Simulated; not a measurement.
cis-[VCl2(ox)2]2- (VC₄Cl₂O₈²⁻). Total charge -2; doublet. Geometry PBE-D4/def2-SVP; atoms count from 1.

```xyz
15

C    -1.197   -1.405   -1.363
C    -1.003   -2.351   -0.123
C     0.633    2.479    0.047
C    -0.510    1.995    1.012
Cl    2.592   -1.266   -1.128
Cl    2.224   -0.399    2.118
O    -0.352   -0.418   -1.321
O    -2.046   -1.635   -2.223
O    -1.669   -3.359    0.073
O    -0.021   -1.912    0.641
O     1.350    1.453   -0.368
O     0.821    3.652   -0.247
O    -1.290    2.788    1.538
O    -0.473    0.704    1.152
V     0.941   -0.326    0.193
```

Single mean-field runs in def2-TZVP are fitted with def2-universal-jkfit. A multiply charged anion in the gas phase is held together partly by the finite basis.

Q: Estimate the Mulliken populations from the PBE0/def2-TZVP orbitals of the program.

A: 
| atom | charge (e) | spin (α − β) | d electrons |
| --- | --- | --- | --- |
| C1 | 0.26 | 0.00 | – |
| C2 | 0.29 | 0.00 | – |
| C3 | 0.29 | 0.00 | – |
| C4 | 0.26 | 0.00 | – |
| Cl5 | -0.46 | -0.01 | – |
| Cl6 | -0.46 | -0.01 | – |
| O7 | -0.31 | -0.02 | – |
| O8 | -0.41 | 0.01 | – |
| O9 | -0.38 | -0.01 | – |
| O10 | -0.34 | -0.04 | – |
| O11 | -0.34 | -0.04 | – |
| O12 | -0.38 | -0.01 | – |
| O13 | -0.41 | 0.01 | – |
| O14 | -0.31 | -0.02 | – |
| V15 | 0.71 | 1.13 | 3.25 |
Mulliken values depend strongly on the basis.

Q: Where does the spin sit?

A: Summed by element: C 0.00, Cl -0.02, O -0.11, V 1.13, of 1 unpaired in all. Largest on single atoms: V15 1.13, O10 -0.04, O11 -0.04.

Q: And the Mayer bond orders between heavy atoms (over 0.3)?

A: Cl5–V15 0.91 (2.31 Å); Cl6–V15 0.91 (2.31 Å); O7–V15 0.67 (1.99 Å); O10–V15 0.81 (1.91 Å); O11–V15 0.81 (1.91 Å); O14–V15 0.67 (1.99 Å); C1–C2 0.89 (1.57 Å); C1–O7 1.37 (1.30 Å); C1–O8 2.00 (1.23 Å); C2–O9 2.03 (1.22 Å); C2–O10 1.24 (1.32 Å); C3–C4 0.89 (1.57 Å); C3–O11 1.24 (1.32 Å); C3–O12 2.03 (1.22 Å); C4–O13 2.00 (1.23 Å); C4–O14 1.37 (1.30 Å).
